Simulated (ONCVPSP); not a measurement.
**Plane-wave convergence, ONCV potential for Ge**

- Element: germanium
- Generator: ONCVPSP 4.0.1
- Type: optimised norm-conserving Vanderbilt (ONCV)
- Functional: PBE
- Relativity: scalar-relativistic
- Frozen core: [Ar] 3d10
- Valence charge: 4
- Reference configuration: 4s2 4p2
- Partial waves: 4s: rc 1.95 bohr, ncon 4, nbas 8, qcut 3.6 1/bohr, 2 projectors, debl 2.3 Ha; 4p: rc 2.35 bohr, ncon 4, nbas 7, qcut 3.1 1/bohr, 3 projectors, debl 3.9 Ha; d scattering state at 0.18 Ha: rc 2.15 bohr, ncon 4, nbas 8, qcut 4.9 1/bohr, 1 projector
- Local potential: polynomial inside 1.95 bohr (lpopt 5, dvloc0 0 Ha)
- Core correction: none

**Question.** For each optimised wave give the share of its norm inside rc, the residual kinetic energy above qcut (Ha) and the cutoffs (Ha) for errors of 10, 1, 0.1 and 0.01 mHa per electron.

**Answer.**

| wave | norm inside rc | residual KE | 10 mHa | 1 mHa | 0.1 mHa | 0.01 mHa |
| --- | --- | --- | --- | --- | --- | --- |
| 4s | 0.476 | 1.9e-03 | 4.6 | 8.7 | 40.5 | 48.3 |
| s projector 2 | 0.109 | 9.9e-03 | 6.6 | 14.4 | 41.8 | 55.1 |
| 4p | 0.384 | 3.5e-04 | 1.8 | 2.8 | 14.5 | 25.4 |
| p projector 2 | 0.166 | 1.1e-01 | 8.6 | 26.9 | 35.4 | 40.0 |
| p projector 3 | 0.097 | 1.4e+00 | 13.8 | 20.8 | 37.2 | 42.4 |
| d projector 1 | 0.060 | 1.5e-04 | 2.0 | 8.4 | 15.0 | 48.3 |

The occupied waves need 8.7 Ha and 40 Ha for 1 and 0.1 mHa. The cutoffs count occupied waves only; projector 2 of the p channel, the hardest unoccupied one, needs 27 Ha at the loose tolerance.

Cost: the ONCVPSP run behind this took 3.3 s (wall time) on one thread (processor not recorded).
